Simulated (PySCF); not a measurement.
Computed structure and properties of Pm(CH3)3

System: Pm(CH3)3 (singlet in the valence; each metal's 4f electrons, 4 of them, lie in its core potential, out of spins and levels); start: displaced along the imaginary mode (C3). Method: PySCF 2.14.0, RKS PBE0, Pm lcecp-1-SVP with ECP50, C def2-SVP, H def2-SVP; non-relativistic Hamiltonian with scalar-relativistic core potentials where named; density fitting; no spin-orbit coupling.

Input of the relaxation:

```python
mol = gto.M(atom='''
Pm    -0.00000    -0.00000    -0.03138
C      2.45252    -0.01877     0.10222
H      2.87490     0.37755    -0.86002
H      2.87631     0.64722     0.89670
H      2.91838    -1.02394     0.25000
C     -1.21001     2.13333     0.10222
H     -1.76441     2.30096    -0.86002
H     -1.99866     2.16735     0.89670
H     -0.57243     3.03936     0.25000
C     -1.24251    -2.11456     0.10222
H     -1.11048    -2.67851    -0.86002
H     -0.87765    -2.81456     0.89670
H     -2.34595    -2.01542     0.25000''',
    basis={'Pm': 'lcecp-1-SVP', 'C': 'def2-SVP', 'H': 'def2-SVP'},
    ecp={'Pm': 'lcecp-1-SVP'},
    charge=0, spin=0)
mf = dft.RKS(mol, xc='PBE0')
mf.grids.atom_grid = (50, 194)  # f atoms: unpruned, at least (60, 302)
mf = mf.density_fit()  # fitting sets: Pm AutoAux, C def2-universal-JKFIT, H def2-universal-JKFIT
mf.conv_tol = 1e-08; mf.max_cycle = 55
mf.kernel(dm0)  # dm0: converged density of the start geometry
# quasi-Newton relaxation in Cartesian coordinates to a largest gradient under 0.00045 Eh/bohr, steps kept in the point group
```

Run from Python with OMP_NUM_THREADS=2; the lines above give its settings. Where DIIS fails, smearing, a level shift and second-order steps follow.
It took 3.3 min on 2 threads of Arm Neoverse V1, on a shared host, from the converged density of the start.

Course of the relaxation:

```csv
step,energy above end (eV),largest force component within the symmetry (eV/Å)
0,0.1787,0.320
1,0.1542,0.141
2,0.1404,0.168
3,0.1232,0.160
4,0.1054,0.120
5,0.0833,0.353
6,0.0660,0.106
7,0.0479,0.057
12,0.0031,0.105
13,0.0006,0.052
14,0.0003,0.039
15,0.0002,0.030
16,0.0000,0.015
17,0.0000,0.013
```
(The steps between are left out.)

Relaxed geometry (C3):

```xyz
13

Pm    0.0000    0.0000   -0.8767
C     2.2439    0.0022    0.0369
H     3.0373    0.2759   -0.6873
H     2.3239    0.7278    0.8697
H     2.5227   -0.9863    0.4513
C    -1.1238    1.9422    0.0369
H    -1.7576    2.4925   -0.6873
H    -1.7923    1.6486    0.8697
H    -0.4072    2.6779    0.4513
C    -1.1201   -1.9443    0.0369
H    -1.2797   -2.7684   -0.6873
H    -0.5316   -2.3765    0.8697
H    -2.1156   -1.6916    0.4513
```

| contact | Å |
| --- | --- |
| Pm1–C2 (CH3) | 2.423 |
| Pm1–C6 (CH3) | 2.423 |
| Pm1–C10 (CH3) | 2.423 |

On the finer grid (75, 302):

The HOMO is -6.13 eV, the LUMO is -1.58 eV and the dipole about the centre of mass is 4.61 D. The set of Mulliken populations of Pm1 outside the core potential is s 2.38, p 6.14, d 1.33, f 0.04. The D3(BJ) dispersion energy (not in the energies) is -0.201 eV.

```csv
atom,Mulliken (e),Löwdin (e),spin (e)
Pm1,1.11,0.76,0.00
C2,-0.55,-0.39,0.00
H3,0.05,0.04,0.00
H4,0.07,0.05,0.00
H5,0.06,0.05,0.00
C6,-0.55,-0.39,0.00
H7,0.05,0.04,0.00
H8,0.07,0.05,0.00
H9,0.06,0.05,0.00
C10,-0.55,-0.39,0.00
H11,0.05,0.04,0.00
H12,0.07,0.05,0.00
H13,0.06,0.05,0.00
```

The 4f levels lie in the core potential and are missing. Their spin isn't counted.

On the grid (50, 194), as all that follows. Harmonic modes: a minimum within the noise of the softest modes; lowest 54 cm⁻¹ (negative: unstable), highest 3098 cm⁻¹, zero-point energy 2.687 eV.

Taking off one CH3 (charge -1, singlet; the rest: singlet) in vacuum, both parts rigid, costs 9.22 eV; the small basis without counterpoise inflates it. Most of it is the attraction of opposite charges; other ways to part are cheaper, and one spin state was tried for the rest.

Rigid scan of CH3 along the line from its metal, all other atoms held (where the atom bridges, its other bond changes as well):

```
distance to C2 (Å)  energy (eV)
              2.12        0.550
              2.22        0.215
              2.32        0.048
              2.42        0.000
              2.52        0.038
              2.62        0.135
              2.82        0.439
              3.12        1.007
              3.52        1.762
              4.02        2.557
```

One start shape was tried, so this needn't be the lowest isomer.

An lcecp potential fixes the number of 4f electrons, so in runs with it no electron can move into or out of that shell.
